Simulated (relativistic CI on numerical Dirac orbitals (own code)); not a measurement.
## Fm⁴⁺ (5f10) in a crystal field

Calculated by Dirac-Coulomb-Breit CI, orbitals from a KLI potential per configuration, model QED, valence Slater integrals scaled by 0.7, one configuration in a parametric crystal field (own radial code).

Field parameters in Wybourne normalisation. The field is a parameter set, without covalency.

S and J are read from ⟨S²⟩ = S(S + 1) and ⟨J²⟩ = J(J + 1) of each level; they are not fictitious spins.

D3d, B20 = 1960, B40 = 4340, B43 = 1990, B60 = 1970, B63 = 1140, B66 = -2440 cm⁻¹, the lowest 10 levels:

```json
{"E (cm⁻¹)": "0.0", "Degeneracy": "2", "Irrep": "E", "S": "1.75", "J": "7.99"}
{"E (cm⁻¹)": "201", "Degeneracy": "1", "Irrep": "A1", "S": "1.75", "J": "7.99"}
{"E (cm⁻¹)": "239", "Degeneracy": "2", "Irrep": "E", "S": "1.75", "J": "7.99"}
{"E (cm⁻¹)": "486", "Degeneracy": "2", "Irrep": "E", "S": "1.73", "J": "7.99"}
{"E (cm⁻¹)": "532", "Degeneracy": "1", "Irrep": "A1", "S": "1.73", "J": "7.99"}
{"E (cm⁻¹)": "704", "Degeneracy": "1", "Irrep": "A2", "S": "1.72", "J": "7.99"}
{"E (cm⁻¹)": "715", "Degeneracy": "2", "Irrep": "E", "S": "1.73", "J": "7.99"}
{"E (cm⁻¹)": "947", "Degeneracy": "2", "Irrep": "E", "S": "1.71", "J": "7.99"}
{"E (cm⁻¹)": "949", "Degeneracy": "1", "Irrep": "A2", "S": "1.71", "J": "7.99"}
{"E (cm⁻¹)": "1008", "Degeneracy": "1", "Irrep": "A1", "S": "1.71", "J": "7.99"}
```

D4h, B20 = 6990, B40 = 4900, B44 = 5080, B60 = -1360, B64 = -2130 cm⁻¹, the lowest 16 levels:

```csv
E (cm⁻¹),Degeneracy,Irrep,S,J
0.0,1,A1,1.76,7.97
10.7,1,A2,1.76,7.97
328,2,E,1.74,7.97
352,1,B1,1.74,7.96
374,1,A1,1.73,7.96
427,2,E,1.74,7.98
722,1,B2,1.73,7.98
735,1,B1,1.73,7.98
892,2,E,1.72,7.96
964,1,A2,1.71,7.96
1383,1,A1,1.70,7.98
1418,2,E,1.70,7.98
1448,1,B2,1.70,7.99
9551,2,E,1.39,5.25
9903,1,A2,1.36,5.16
9934,1,A1,1.35,5.02
```

D4h, B20 = -4930, B40 = 7960, B44 = -3930, B60 = -360, B64 = -3140 cm⁻¹, the lowest 16 levels:

```tsv
E (cm⁻¹)	Degeneracy	Irrep	S	J
0.0	1	A1	1.75	7.95
33.3	2	E	1.75	7.95
73.1	1	B1	1.75	7.95
389	1	B2	1.75	7.98
493	2	E	1.74	7.98
607	1	A2	1.74	7.98
610	1	A1	1.74	7.98
1305	1	A1	1.71	7.98
1307	1	A2	1.71	7.99
1314	2	E	1.71	7.98
1401	1	B1	1.70	7.97
1421	2	E	1.70	7.98
1466	1	B2	1.70	7.98
9831	1	B1	1.38	5.24
9972	2	E	1.40	5.24
10179	1	A2	1.45	5.28
```

The next free-ion level lies 10176 cm⁻¹ above the lowest; the field splits the ground level into components whose J stays near 8 as long as their spread is small against that gap.

Levels of this model without a field, named by their leading LS term (the scale mimics covalency, so terms lie below those of the real free ion): 5I_8 0, 3G_5 10176, 3D_2 12115, 5I_7 12897, 3H_6 13877, 3F_4 17482, 3F_4 19044, 3K_8 20402 cm⁻¹.
